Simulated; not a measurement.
The numbers below are computed, except where a source is named.
Species: Sr II. Configuration: [Kr] 5s1 (the NIST ground configuration).

Code: a radial shooting solver on a logarithmic mesh with Libxc functionals. Model: Dirac Kohn-Sham, PBEsol, spin-unpolarised, spherical densities, point nucleus.

Energy parts (hartree):
| part | energy |
|---|---|
| total | -3177.66254 |
| kinetic | 3273.03409 |
| electron-nucleus | -7661.79755 |
| Hartree | 1314.08022 |
| exchange-correlation | -102.97930 |

Orbitals (lengths in bohr, moments of r in powers of bohr; <r^-3> diverges for s and p1/2; r(90%) holds 90 % of the orbital's charge):
orbital,occ.,eigenvalue (hartree),<r>,r(90%),<r^4>,<r^-3>,small-component weight
1s1/2,2,-585.2823,0.03918,0.0701,0.00001104,-,1.91e-02
2s1/2,2,-79.44653,0.1723,0.267,0.002124,-,3.83e-03
2p1/2,2,-72.33687,0.1475,0.241,0.001437,-,3.83e-03
2p3/2,4,-69.82563,0.1517,0.247,0.001576,1711,3.73e-03
3s1/2,2,-12.47811,0.4923,0.731,0.1217,-,9.67e-04
3p1/2,2,-9.89718,0.4916,0.748,0.1329,-,9.15e-04
3p3/2,4,-9.51187,0.5021,0.763,0.1442,265.4,8.87e-04
3d3/2,4,-4.97798,0.4963,0.805,0.1846,36.24,7.71e-04
3d5/2,6,-4.91071,0.5000,0.811,0.1898,34.85,7.63e-04
4s1/2,2,-1.73484,1.355,1.99,6.744,-,1.83e-04
4p1/2,2,-1.09900,1.539,2.30,12.17,-,1.44e-04
4p3/2,4,-1.05585,1.572,2.35,13.27,29.79,1.38e-04
5s1/2,1,-0.30651,3.890,5.66,437.7,-,2.60e-05

The highest occupied level is 5s1/2 at -8.341 eV. Summed over all electrons, <r^2> = 43.64 bohr^2, which gives a Langevin (diamagnetic) susceptibility term of -34.6 x 10^-6 cm^3/mol.

Timing: the run behind this took 0.13 s of wall time on one thread (processor not recorded).
